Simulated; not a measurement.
Values are calculated unless marked as measured or tabulated.
The berkelium ion Bk1.4+, 95.6 electrons, occupied as [Xe] 4f14 5d10 5f9 6s(up 1, down 0.6) 6p6 7s1 (fractional occupations, a model configuration).

Level of theory: scalar-relativistic Kohn-Sham, r2SCAN, spin-polarised, spherical densities, finite nucleus; open shells are filled with parallel spins first (spin-orbit coupling, left out, can overturn this in heavy ions); meta-GGA in the generalised Kohn-Sham scheme; Fermi nuclear charge, rms radius 5.82 fm (estimated from 0.836 A^(1/3) + 0.57 fm) (a radial shooting solver on a logarithmic mesh with Libxc functionals).

Energy parts (hartree):
| part | energy |
|---|---|
| total | -32050.9273 |
| kinetic | 38547.9126 |
| electron-nucleus | -81882.7394 |
| Hartree | 11803.8470 |
| exchange-correlation | -519.9476 |

Orbitals (lengths in bohr, moments of r in powers of bohr; r(max) is where P^2 peaks):
\begin{tabular}{lrrr}
orbital & occ. & eigenvalue (hartree) & r(max) \\ \hline
1s up & 1 & -4858.748 & 0.007358 \\
1s down & 1 & -4858.747 & 0.007358 \\
2s up & 1 & -929.1265 & 0.04442 \\
2s down & 1 & -929.1259 & 0.04442 \\
2p up & 3 & -757.0123 & 0.03857 \\
2p down & 3 & -757.0113 & 0.03857 \\
3s up & 1 & -239.4350 & 0.1261 \\
3s down & 1 & -239.4018 & 0.1261 \\
3p up & 3 & -192.1007 & 0.1302 \\
3p down & 3 & -192.0656 & 0.1302 \\
3d up & 5 & -154.1679 & 0.1069 \\
3d down & 5 & -154.1409 & 0.1069 \\
4s up & 1 & -63.47534 & 0.2802 \\
4s down & 1 & -63.45825 & 0.2802 \\
4p up & 3 & -47.99642 & 0.3018 \\
4p down & 3 & -47.98491 & 0.3018 \\
4d up & 5 & -33.48419 & 0.3045 \\
4d down & 5 & -33.46987 & 0.3045 \\
4f up & 7 & -18.55976 & 0.2624 \\
4f down & 7 & -18.53100 & 0.2625 \\
5s up & 1 & -14.77910 & 0.5762 \\
5s down & 1 & -14.68621 & 0.5750 \\
5p up & 3 & -9.91533 & 0.6421 \\
5p down & 3 & -9.78710 & 0.6404 \\
5d up & 5 & -5.03719 & 0.7184 \\
5d down & 5 & -4.87927 & 0.7158 \\
6s up & 1 & -2.51757 & 1.213 \\
6s down & 0.6 & -2.37247 & 1.221 \\
6p up & 3 & -1.34821 & 1.459 \\
6p down & 3 & -1.25190 & 1.479 \\
5f up & 7 & -0.60828 & 0.8945 \\
7s up & 1 & -0.46788 & 3.071 \\
5f down & 2 & -0.45410 & 0.8939 \\
7s down & 0 & -0.38603 & 3.151 \\
\end{tabular}

The highest occupied level is 5f down at -12.357 eV. The density falls to 0.001 e/bohr^3 at r = 4.36 bohr. The spin density at the nucleus is 1249 e/bohr^3 (1s 5, 2s 1, 3s -28, 4s 39, 5s -112, 6s 1050, 7s 295). Spin moment in Bohr magnetons: 6.4.

Cost: the run behind this took 0.41 s of wall time on one thread (processor not recorded).
